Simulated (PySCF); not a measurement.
C4H2ClF, SMILES Cl/C(=C/C#C)F.

Geometry optimised at B3LYP-D3(BJ)/def2-SVP. The structure was generated by enumeration; whether it is a known compound was not checked.

Two levels are set side by side: TDA-PBE/def2-SVPD (PySCF) and TDA-ωB97X/def2-SVPD (PySCF). Vertical, same geometry. The lowest singlet is HOMO−1→LUMO 93 % with PBE and HOMO−1→LUMO 83 % with the other functional; states are paired by order. Differences are taken from unrounded values.

```csv
quantity,TDA-ωB97X,TDA-PBE,TDA-PBE minus TDA-ωB97X
lowest singlet excitation (eV),5.70,4.99,-0.71
lowest triplet excitation (TDA) (eV),3.38,3.24,-0.14
first bright state (f over 0.05) (eV),5.81,5.45,-0.36
its oscillator strength,0.41,0.39,-0.02
```

Functionals without exact exchange tend to place singlet excitations lower, as here. Differences between two approximate levels are no errors against the true value.

Rough cost on one machine, each run with all the roots and properties that it gave: TDA-ωB97X against TDA-PBE about 3 times.
